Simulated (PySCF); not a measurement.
C3H3F3Se.
Geometry (GFN2-xTB, Å), atoms numbered from 1 in this order:
```xyz
10
C3H3F3Se angstrom
F     -0.0299    0.6920    1.7302
C      0.0276   -0.1613    0.6691
C      1.1267    0.1505   -0.3385
F      2.2626   -0.5568   -0.1678
Se    -0.0283   -0.4535   -1.8559
C     -1.1807   -0.0853   -0.2716
F     -1.6958    1.1636   -0.3470
H      0.1505   -1.1757    1.0668
H      1.3804    1.2114   -0.4168
H     -2.0042   -0.7801   -0.0910
```

A PySCF run (density fitting, gas phase, GFN2-xTB geometry) gave HOMO -5.65 eV, LUMO -1.57 eV, dipole 1.01 D and E = -2803.527 Eh.

Task: Which of these levels was it?
A. OPBE/pcSseg-1
B. PW91/3-21G
C. HCTH407/aug-cc-pVDZ

Result: B. It is PW91/3-21G. All candidates on this geometry:

```tsv
level and settings	kind	basis functions	SCF cycles	E (Eh)	HOMO (eV)	LUMO (eV)	dipole (D)
HCTH407/aug-cc-pVDZ	GGA	201	13	-2818.4078	-6.25	-2.29	1.17
PW91/3-21G, grid level 1	GGA	82	10	-2803.5270	-5.65	-1.57	1.01
OPBE/pcSseg-1	GGA	158	13	-2817.3706	-6.08	-1.93	1.07
```

The nearest other candidate, by the summed differences of HOMO and LUMO, is OPBE/pcSseg-1: its HOMO differs by -0.43 eV and its LUMO by -0.36 eV. Cycle counts include a coarse-grid stage where the run had one.

Wall-clock times with 10 atoms in the input: PW91/3-21G NMR shielding, 6.8 s; OPBE/pcSseg-1 indirect spin-spin coupling, 22 s; HCTH407/aug-cc-pVDZ NMR shielding, 34 s. They ran on one thread of Arm Neoverse V2. This isn't a like-for-like benchmark. The hosts were shared with other jobs.
